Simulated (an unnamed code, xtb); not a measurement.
One start relaxed at several levels (xtb for GFN2-xTB, else the unnamed code in def2-TZVP; the unnamed code runs restricted): C2H5FSi2 (intended: SMILES FC1=C([SiH3])[SiH2]1), torsions set: Si5-C3-Si4-H6 = -60 deg.

```xyz
10

F      1.8719    -2.1632     0.0841
C      0.8551    -1.3093     0.3653
C      0.1110    -0.1170    -0.0063
Si    -0.1033     1.2799    -1.1856
Si    -0.4462    -0.9040     1.4247
H     -1.4439     1.2096    -1.7851
H      0.9146     1.1864    -2.2423
H      0.0485     2.5530    -0.4661
H     -0.0892    -0.1347     2.6258
H     -1.7185    -1.6007     1.1853
```
Charge 0, spin multiplicity 1.

Bonds are judged by distance (1.2 times the sum of covalent radii, 1.32 for bridging hydrogen, 1.5 where pieces are held stiffly; atoms across a flat four-ring of two O, N, S or halogen bridges, and doubly bridged s-block atoms, are not joined).

```csv
level,first stationary point,lowering from it (kcal/mol),final structure,point group,C–C bonds (Å),C–F bonds (Å),C–Si bonds (Å),lowest mode (cm⁻¹),"rough cost (core-s, shared machine)"
GFN2-xTB,minimum,0.0,same bonds,Cs,1.340,1.345,1.851 to 1.902,40,-
PBE,minimum,0.0,same bonds,Cs,1.337,1.339,1.803 to 1.873,65,300
B3LYP (VWN5),minimum,0.0,same bonds,Cs,…,…,…,67,500
```

Q: Estimate the withheld B3LYP (VWN5) entries.

A: 
- B3LYP (VWN5), C–C bonds (Å): 1.327
- B3LYP (VWN5), C–F bonds (Å): 1.334
- B3LYP (VWN5), C–Si bonds (Å): 1.791 to 1.860
